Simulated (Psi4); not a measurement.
C$_{4}$H$_{8}$O, charge +2, singlet, at a GFN2-xTB geometry of the parent state (a state made from the parent by changing its charge); PBE/6-31G (Psi4 1.11).

Here is a job for Psi4.
```
memory 2 GB

molecule {
2 1
  C     1.78448905    0.55139951   -0.27580427
  C     0.84323602   -0.28027089    0.59942922
  C    -0.53704454   -0.30196726   -0.02611863
  C    -1.43870416    0.82989416    0.39522636
  O    -0.87634296   -1.15105377   -0.80958542
  H     2.78965850    0.53729004    0.13842081
  H     1.45031079    1.58496763   -0.33377587
  H     1.81814479    0.14217677   -1.28261326
  H     1.21987298   -1.30267625    0.65448158
  H     0.79796690    0.14413006    1.60286304
  H    -0.90562319    1.77636090    0.35650951
  H    -1.75206771    0.66092796    1.42437461
  H    -2.31937746    0.87091983   -0.23997308
}

set basis 6-31g

energy('pbe')
print_variables()
```

**Question.** Predict the main parts of the log of this Psi4 run.

**Answer.** 
```
   => Loading Basis Set <=

    Name: 6-31G
    Role: ORBITAL
    Keyword: BASIS

         ---------------------------------------------------------
                                   SCF
               by Justin Turney, Rob Parrish, Andy Simmonett
                          and Daniel G. A. Smith
                              RKS Reference
         ---------------------------------------------------------

  ==> Geometry <==

    Molecular point group: c1
    Full point group: C1

    Geometry (in Angstrom), charge = 2, multiplicity = 1:

       Center              X                  Y                   Z               Mass
    ------------   -----------------  -----------------  -----------------  -----------------
         C            1.827096402032     0.612096900832    -0.243912886418    12.000000000000
         C            0.885843372032    -0.219573499168     0.631320603582    12.000000000000
         C           -0.494437187968    -0.241269869168     0.005772753582    12.000000000000
         C           -1.396096807968     0.890591550832     0.427117743582    12.000000000000
         O           -0.833735607968    -1.090356379168    -0.777694036418    15.994914619570
         H            2.832265852032     0.597987430832     0.170312193582     1.007825032230
         H            1.492918142032     1.645665020832    -0.301884486418     1.007825032230
         H            1.860752142032     0.202874160832    -1.250721876418     1.007825032230
         H            1.262480332032    -1.241978859168     0.686372963582     1.007825032230
         H            0.840574252032     0.204827450832     1.634754423582     1.007825032230
         H           -0.863015837968     1.837058290832     0.388400893582     1.007825032230
         H           -1.709460357968     0.721625350832     1.456265993582     1.007825032230
         H           -2.276770107968     0.931617220832    -0.208081696418     1.007825032230

  Running in c1 symmetry.

  Rotational constants: A =      0.25292  B =      0.12974  C =      0.10269 [cm^-1]
  Rotational constants: A =   7582.33685  B =   3889.64824  C =   3078.59543 [MHz]
  Nuclear repulsion =  177.262651125886009

  Charge       = 2
  Multiplicity = 1
  Electrons    = 38
  Nalpha       = 19
  Nbeta        = 19

  ==> Algorithm <==

  SCF Algorithm Type is DF.
  DIIS enabled.
  MOM disabled.
  Fractional occupation disabled.
  Guess Type is SAD.
  Energy threshold   = 1.00e-06
  Density threshold  = 1.00e-06
  Integral threshold = 1.00e-12

  ==> Primary Basis <==

  Basis Set: 6-31G
    Blend: 6-31G
    Number of shells: 41
    Number of basis functions: 61
    Number of Cartesian functions: 61
    Spherical Harmonics?: false
    Max angular momentum: 1

  ==> DFT Potential <==

   => LibXC <=

    Version 7.1.2
    S. Lehtola, C. Steigemann, M. J. T. Oliveira, and M. A. L. Marques,  SoftwareX 7, 1–5 (2018) (10.1016/j.softx.2017.11.002)

   => Composite Functional: PBE <=

    PBE GGA Exchange-Correlation Functional

    J.P. Perdew et. al., Phys. Rev. Lett., 77(18), 3865-3868, 1996

    Deriv               =              1
    GGA                 =           TRUE
    Meta                =          FALSE

    Exchange Hybrid     =          FALSE
    MP2 Hybrid          =          FALSE

   => Exchange Functionals <=

    1.0000     XC_GGA_X_PBE

   => Correlation Functionals <=

    1.0000     XC_GGA_C_PBE

   => LibXC Density Thresholds  <==

    XC_GGA_C_PBE:  1.00E-12
    XC_GGA_X_PBE:  1.00E-15

   => Molecular Quadrature <=

    Radial Scheme          =       TREUTLER
    Pruning Scheme         =           NONE
    Nuclear Scheme         =       TREUTLER

    Blocking Scheme        =         OCTREE
    BS radius alpha        =              1
    Pruning alpha          =              1
    Radial Points          =             75
    Spherical Points       =            302
    Total Points           =         275679
    Total Blocks           =           2084
[...]
    Using symmetric orthogonalization.

  ==> Pre-Iterations <==

  SCF Guess: Superposition of Atomic Densities via on-the-fly atomic UHF (no occupation information).

   -------------------------
    Irrep   Nso     Nmo
   -------------------------
     A         61      61
   -------------------------
    Total      61      61
   -------------------------

  ==> Iterations <==

                           Total Energy        Delta E     RMS |[F,P]|

   @DF-RKS iter SAD:  -231.54541287911297   -2.31545e+02   0.00000e+00
   @DF-RKS iter   1:  -230.62979100259651    9.15622e-01   1.49042e-02 ADIIS/DIIS
   @DF-RKS iter   2:  -226.03131287738600    4.59848e+00   4.17675e-02 ADIIS/DIIS
   @DF-RKS iter   3:  -230.17684842036851   -4.14554e+00   1.85765e-02 ADIIS/DIIS
   @DF-RKS iter   4:  -230.37737377109795   -2.00525e-01   1.35441e-02 ADIIS/DIIS
   @DF-RKS iter   5:  -230.91946790530054   -5.42094e-01   1.01187e-02 ADIIS/DIIS
   @DF-RKS iter   6:  -231.10246982701165   -1.83002e-01   4.12149e-03 ADIIS/DIIS
   @DF-RKS iter   7:  -231.09840797225343    4.06185e-03   4.23813e-03 ADIIS/DIIS
   @DF-RKS iter   8:  -231.13333917932323   -3.49312e-02   1.23312e-03 ADIIS/DIIS
   @DF-RKS iter   9:  -231.13315099599598    1.88183e-04   1.08468e-03 ADIIS/DIIS
   @DF-RKS iter  10:  -231.13547494985630   -2.32395e-03   7.23057e-04 ADIIS/DIIS
   @DF-RKS iter  11:  -231.13728539206264   -1.81044e-03   2.51399e-04 ADIIS/DIIS
   @DF-RKS iter  12:  -231.13716694812859    1.18444e-04   3.61117e-04 ADIIS/DIIS
   @DF-RKS iter  13:  -231.13740795222623   -2.41004e-04   2.02931e-04 ADIIS/DIIS
   @DF-RKS iter  14:  -231.13748971250735   -8.17603e-05   7.56550e-05 DIIS
   @DF-RKS iter  15:  -231.13748058722399    9.12528e-06   8.34988e-05 DIIS
   @DF-RKS iter  16:  -231.13750973918300   -2.91520e-05   2.85096e-05 DIIS
   @DF-RKS iter  17:  -231.13751286611904   -3.12694e-06   5.93905e-06 DIIS
   @DF-RKS iter  18:  -231.13751297696399   -1.10845e-07   6.62617e-07 DIIS
  Energy and wave function converged.

  ==> Post-Iterations <==

   Electrons on quadrature grid:
      Ntotal   =   38.0000731140 ; deviation = 7.311e-05

    Orbital Energies [Eh]
    ---------------------

    Doubly Occupied:

[...]
      19A     -0.750266

    Virtual:

[...]
    Final Occupation by Irrep:
              A
    DOCC [    19 ]
    NA   [    19 ]
    NB   [    19 ]

  @DF-RKS Final Energy:  -231.13751297696399

   => Energetics <=

    Nuclear Repulsion Energy =            177.2626511258860091
    One-Electron Energy =                -644.5445084551328137
    Two-Electron Energy =                 268.3573123577405681
    DFT Exchange-Correlation Energy =     -32.2129680054577534
    Empirical Dispersion Energy =           0.0000000000000000
    VV10 Nonlocal Energy =                  0.0000000000000000
    Total Energy =                       -231.1375129769639898

Computation Completed

Properties will be evaluated at   0.000000,   0.000000,   0.000000 [a0]

Properties computed using the SCF density matrix

 Multipole Moments:

 ------------------------------------------------------------------------------------
     Multipole            Electronic (a.u.)      Nuclear  (a.u.)        Total (a.u.)
 ------------------------------------------------------------------------------------

 L = 1.  Multiply by 2.5417464519 to convert [e a0] to [Debye]
 Dipole X            :         -2.5673221            3.2206493            0.6533272
 Dipole Y            :         -3.5996244            4.5880576            0.9884332
 Dipole Z            :         -1.5824874            2.4106393            0.8281519
 Magnitude           :                                                    1.4455699

 ------------------------------------------------------------------------------------

  Variable Map:
  ----------------------------------------------------------------------------
[...]
  Array Variable Map:
  ----------------------------------------------------------------------------
[...]
[...]
```
